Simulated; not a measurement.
Electron density at the nucleus (e/bohr^3) across the periodic table, neutral atoms in their NIST ground configurations, period by period with the f blocks last; some elements are not shown. All-electron calculation, Dirac Kohn-Sham, PBEsol, spin-unpolarised, spherical densities, finite nucleus; open shells fill j = l - 1/2 first; Fermi nuclear charge, rms radius of each element as measured or else 0.836 A^(1/3) + 0.57 fm. Program: a radial shooting solver on a logarithmic mesh with Libxc functionals.

He 3.61
Li 13.8  Be 35.6  B 72.6  C 129  N 210  O 320  F 463  Ne 644
Mg 1.16e+03  Al 1.5e+03  Si 1.9e+03  P 2.38e+03  S 2.94e+03  Cl 3.58e+03  Ar 4.32e+03
K 5.18e+03  Ca 6.15e+03  Sc 7.24e+03  Ti 8.48e+03  V 9.87e+03  Cr 1.14e+04  Mn 1.31e+04  Fe 1.51e+04  Co 1.72e+04  Ni 1.96e+04  Cu 2.22e+04  Zn 2.5e+04  Ga 2.82e+04  Ge 3.17e+04  As 3.55e+04  Se 3.97e+04  Br 4.43e+04  Kr 4.93e+04
Rb 5.48e+04  Sr 6.09e+04  Zr 7.46e+04  Nb 8.24e+04  Mo 9.07e+04  Tc 1e+05  Ru 1.1e+05  Rh 1.21e+05  Pd 1.33e+05  Ag 1.45e+05  Cd 1.59e+05  In 1.75e+05  Sn 1.91e+05  Sb 2.09e+05  Te 2.28e+05  I 2.49e+05  Xe 2.71e+05
Cs 2.96e+05  Ba 3.22e+05  Lu 1.11e+06  Hf 1.21e+06  Ta 1.31e+06  W 1.42e+06  Re 1.54e+06  Os 1.67e+06  Ir 1.82e+06  Pt 1.97e+06  Au 2.14e+06  Hg 2.32e+06  Tl 2.52e+06  Pb 2.73e+06  Bi 2.97e+06  Po 3.21e+06  At 3.5e+06  Rn 3.75e+06
Fr 4.08e+06  Ra 4.43e+06  Lr 1.57e+07  Rf 1.72e+07  Db 1.88e+07  Sg 2.05e+07  Bh 2.24e+07  Hs 2.46e+07
La 3.51e+05  Ce 3.82e+05  Pr 4.16e+05  Nd 4.53e+05  Pm 4.92e+05  Sm 5.32e+05  Eu 5.78e+05  Gd 6.28e+05  Tb 6.86e+05  Dy 7.39e+05  Ho 8.04e+05  Er 8.72e+05  Tm 9.48e+05  Yb 1.03e+06
Ac 4.84e+06  Th 5.21e+06  Pa 5.72e+06  U 6.13e+06  Np 6.75e+06  Pu 7.23e+06  Am 7.87e+06  Cm 8.66e+06  Bk 9.44e+06  Cf 1.03e+07  Es 1.12e+07  Fm 1.22e+07  Md 1.33e+07  No 1.45e+07

Run times: 105 timed runs behind this took 0.04 to 5.2 s of wall time each (median 0.19 s), on one thread (processor not recorded).
